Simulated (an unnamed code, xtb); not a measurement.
Species: YCl (charge 0, singlet). SMILES: [Y][Cl]

Atoms: Y1, Cl2. Bonds: Y1-Cl2.

Optimised bond lengths (Å) and angles (degrees) at several levels: GFN-FF with xtb; HF/def2-TZVP with the unnamed code; PBE0/def2-TZVP with the unnamed code; wB97X-V/def2-TZVP with the unnamed code; MP2/def2-TZVP with the unnamed code.

```
coordinate  GFN-FF  HF/def2-TZVP  PBE0/def2-TZVP  wB97X-V/def2-TZVP  MP2/def2-TZVP
----------  ------  ------------  --------------  -----------------  -------------
Y1-Cl2       2.313         2.448           2.379              2.397          2.428
```
